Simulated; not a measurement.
Values are calculated unless marked as measured or tabulated.
Po63+, configuration [Ar] 3d3. Code: a radial shooting solver on a logarithmic mesh with Libxc functionals. Model: scalar-relativistic Kohn-Sham, exchange-only LDA, spin-polarised, spherical densities, point nucleus; open shells are filled with parallel spins first (spin-orbit coupling, left out, can overturn this in heavy ions).

Unscreened Slater integrals over Kohn-Sham orbitals (cm^-1). They are taken over the spin-up orbitals.

integral,value
"F0(3d,3d)",1386900
"F2(3d,3d)",718080
"F4(3d,3d)",464830
"F0(3d,3p)",1286300
"F2(3d,3p)",616480
"G1(3d,3p)",652190
"G3(3d,3p)",438610
"F0(3d,3s)",1285900
"G2(3d,3s)",518470
"F0(3d,2p)",1752500
"F2(3d,2p)",535380
"G1(3d,2p)",506660
"G3(3d,2p)",291920
"F0(3p,3p)",1229300
"F2(3p,3p)",612870
"F0(3p,3s)",1226600
"G1(3p,3s)",797900
"F0(3p,2p)",1630700
"F2(3p,2p)",417780
"G0(3p,2p)",168550
"G2(3p,2p)",186080
"F0(3s,3s)",1226800
"F0(3s,2p)",1604000
"G1(3s,2p)",167990
"F0(2p,2p)",3376200
"F2(2p,2p)",1590600

Derived for the open shells (J is the average intra-shell exchange parameter used in DFT+U). 3d: Racah B = F2/49 - 5 F4/441 = 9385 cm^-1, C = 35 F4/441 = 36890 cm^-1, C/B = 3.93, F4/F2 = 0.647, J = (F2 + F4)/14 = 84490 cm^-1.

The run behind this took 0.13 s of wall time on one thread (processor not recorded).
